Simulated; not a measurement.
Reactions of C2H6MgO (`C[O][Mg][CH3]`).

Isolated molecules relaxed with PBE0-D4/def2-TZVP; ΔE leaves out vibrations. CCSD(T)/CBS adds triple-zeta CCSD(T) − MP2 to the extrapolated MP2 energy (def2 sets, frozen cores). This one scheme is used for every species. DFT in def2-TZVPP. For Br, Ge, Mg, Se outer-core shells are correlated without core-valence functions, which leaves a few kJ/mol of doubt a bond. Scalar relativity is left out up to krypton. Each species was taken in one conformer, which may not be the lowest.

```json
{"reaction": "`C[O][Mg][CH3]` + `CN(C)[Si]Cl` → `[CH3][Mg][N](C)C` + `CO[Si]Cl`", "MP2/CBS(def2) (eV)": "0.58", "PBE0-D4 (eV)": "0.54", "CCSD(T)/CBS(def2) (eV)": "0.54"}
{"reaction": "`C[O][Mg][CH3]` + HBr → `C[O][Mg][Br]` + CH₄", "MP2/CBS(def2) (eV)": "-2.36", "PBE0-D4 (eV)": "-2.33", "CCSD(T)/CBS(def2) (eV)": "-2.31"}
{"reaction": "`C[O][Mg][CH3]` + `[CH3][GeH]([OH])[Cl]` → `[CH3][MgH]` + `C[O][Ge]([CH3])([OH])[Cl]`", "MP2/CBS(def2) (eV)": "0.82", "PBE0-D4 (eV)": "0.67", "CCSD(T)/CBS(def2) (eV)": "0.77"}
{"reaction": "`C[O][Mg][CH3]` + `O[B-]1(F)OC(C(F)(F)F)=CC(C(F)(F)F)=[O+]1` → `[CH3][Mg-]1[O]C(C(F)(F)F)=CC(C(F)(F)F)=[O+]1` + `COB(O)F`", "MP2/CBS(def2) (eV)": "-1.71", "PBE0-D4 (eV)": "-1.66", "CCSD(T)/CBS(def2) (eV)": "-1.73"}
{"reaction": "`C[O][Mg][CH3]` + `N[Si](N)(O)[SiH3]` → `[CH3][Mg][NH2]` + `CO[Si](N)(O)[SiH3]`", "MP2/CBS(def2) (eV)": "0.22", "PBE0-D4 (eV)": "0.20", "CCSD(T)/CBS(def2) (eV)": "0.20"}
{"reaction": "`C[O][Mg][CH3]` + acetonitrile → `CCC#N` + `[CH3][Mg][OH]`", "MP2/CBS(def2) (eV)": "-0.66", "PBE0-D4 (eV)": "-0.55", "CCSD(T)/CBS(def2) (eV)": "-0.60"}
{"reaction": "`C[O][Mg][CH3]` + `FB[SeH]` → `C[Se]BF` + `C[O][MgH]`", "MP2/CBS(def2) (eV)": "0.40", "PBE0-D4 (eV)": "0.31", "CCSD(T)/CBS(def2) (eV)": "0.39"}
{"reaction": "`C[O][Mg][CH3]` + `NC(O)(F)C=S` → `C[O][Mg][F]` + `CC(N)(O)C=S`", "MP2/CBS(def2) (eV)": "-2.33", "PBE0-D4 (eV)": "-2.06", "CCSD(T)/CBS(def2) (eV)": "-2.18"}
{"reaction": "`C[O][Mg][CH3]` + `CCCS` → `CCC(C)S` + `C[O][MgH]`", "MP2/CBS(def2) (eV)": "0.30", "PBE0-D4 (eV)": "0.23", "CCSD(T)/CBS(def2) (eV)": "0.28"}
{"reaction": "`C[O][Mg][CH3]` + `CO[Si](F)(Cl)[SeH]` → `C[O][Mg][O]C` + `C[Si](F)(Cl)[SeH]`", "MP2/CBS(def2) (eV)": "-0.31", "PBE0-D4 (eV)": "-0.28", "CCSD(T)/CBS(def2) (eV)": "-0.26"}
```

Largest T1 diagnostic: 0.015, for `O[B-]1(F)OC(C(F)(F)F)=CC(C(F)(F)F)=[O+]1`.

Wall times of runs on species here (2 to 19 atoms): PBE0-D4/def2-TZVPP single point (30 runs), 0.25 to 8 s each on 2 to 11 threads, plus one NVIDIA H100 GPU for 7 of the runs; PBE0-D4/def2-TZVP relaxation (30 runs), 0.85 to 92 s each on 2 to 11 threads, plus one NVIDIA H100 GPU for 7 of the runs; CCSD(T)/def2-TZVPP single point (30 runs), 0.55 s to 7.4 min each on 2 to 11 threads, plus one NVIDIA H100 GPU for 7 of the runs; PBE0-D4/def2-TZVP vibrational analysis (21 runs), 1.7 s to 5.4 min each on 2 to 4 threads. They ran on various AMD EPYC, Arm Neoverse and Intel Xeon processors (where recorded). Some hosts and some GPUs were shared, and the program was a development build.
